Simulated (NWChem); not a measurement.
```
                   SMILES    formula  geometry optimised at
-  ----------------------  ---------  ---------------------
A           S[Si](S)(S)Cl   SiH3S3Cl          PBE0/def2-SVP
B  C(=O)[Si@@H](Cl)[SiH3]  CH5ClOSi2          PBE0/def2-SVP
C      C1[Si@@H](N=CN=1)O  C2H4N2OSi          PBE0/def2-SVP
D       C([C@@H](F)C#C)=C      C5H5F    PBE-D3(BJ)/def2-SVP
```

Task: Rank by solvation free energy in water, lowest first, as NWChem gives it at PBE/6-31G* with SMD on gas-phase geometries. Flexible species stand in one conformer each, which need not be the lowest.

Result: C (-7.6 kcal/mol), A (-3.5 kcal/mol), D (-0.3 kcal/mol), B (1.2 kcal/mol)
